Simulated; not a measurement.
Co(PH2)(CO)4 (C4H2CoO4P), 12 atoms. Hardware: 2 threads of AMD EPYC 7R13 on a shared host and a share (18 GiB) of an NVIDIA H100 80GB HBM3.

Q: How many basis functions does each of these runs have, and roughly what does it cost? r2SCAN-D4/def2-TZVP, charge 1 doublet at the geometry of the charge 0 singlet, energy, from earlier orbitals; r2SCAN-D4/def2-SVP, charge 0 singlet, relaxation, 7 steps; HSE06-D4/def2-TZVP, charge 0 singlet, energy, from earlier orbitals; r2SCAN-D4/def2-TZVP, charge 0 triplet, energy, from earlier orbitals; PBE-D4/def2-TZVP, charge 0 triplet, energy, from earlier orbitals; PBE0-D4/def2-TZVPD, charge 0 singlet, energy, from earlier orbitals; PBE0-D4/def2-TZVP, charge 0 triplet, energy, from earlier orbitals; r2SCAN-D4/def2-TZVPD, charge 0 singlet, energy, from earlier orbitals; LC-ωPBE/def2-TZVP, charge 0 triplet, energy, from earlier orbitals; r2SCAN-D4/def2-TZVP, charge 0 unrestricted singlet, energy, from earlier orbitals; PBE0-D4/def2-TZVPD, charge -1 doublet at the geometry of the charge 0 singlet, energy; PBE-D4/def2-TZVP, charge 0 unrestricted singlet, energy, from earlier orbitals.

A: Other jobs shared the machine, so times can vary by a factor of up to 3.

```
                                                                                                         run  functions  fitting or Cholesky vectors  wall time  peak host memory (GiB)
                                       r2SCAN-D4/def2-TZVPD, charge 0 singlet, energy, from earlier orbitals        417                         2272      4.7 s                    0.94
                                         PBE0-D4/def2-TZVPD, charge 0 singlet, energy, from earlier orbitals        417                         2391      7.5 s                     0.9
                                         HSE06-D4/def2-TZVP, charge 0 singlet, energy, from earlier orbitals        342                         2229        8 s                    0.88
r2SCAN-D4/def2-TZVP, charge 1 doublet at the geometry of the charge 0 singlet, energy, from earlier orbitals        342                         2136      9.5 s                     1.1
                           r2SCAN-D4/def2-TZVP, charge 0 unrestricted singlet, energy, from earlier orbitals        342                         2136       10 s                       1
                                           PBE-D4/def2-TZVP, charge 0 triplet, energy, from earlier orbitals        342                         2136       11 s                    0.93
                                          PBE0-D4/def2-TZVP, charge 0 triplet, energy, from earlier orbitals        342                         2229       12 s                    0.93
                                          LC-ωPBE/def2-TZVP, charge 0 triplet, energy, from earlier orbitals        342                         2136       12 s                    0.95
                              PBE-D4/def2-TZVP, charge 0 unrestricted singlet, energy, from earlier orbitals        342                         2136       12 s                    0.92
                                        r2SCAN-D4/def2-TZVP, charge 0 triplet, energy, from earlier orbitals        342                         2136       13 s                       1
                       PBE0-D4/def2-TZVPD, charge -1 doublet at the geometry of the charge 0 singlet, energy        417                         2391       15 s                       1
                                                   r2SCAN-D4/def2-SVP, charge 0 singlet, relaxation, 7 steps        171                         1913       16 s                    0.84
```
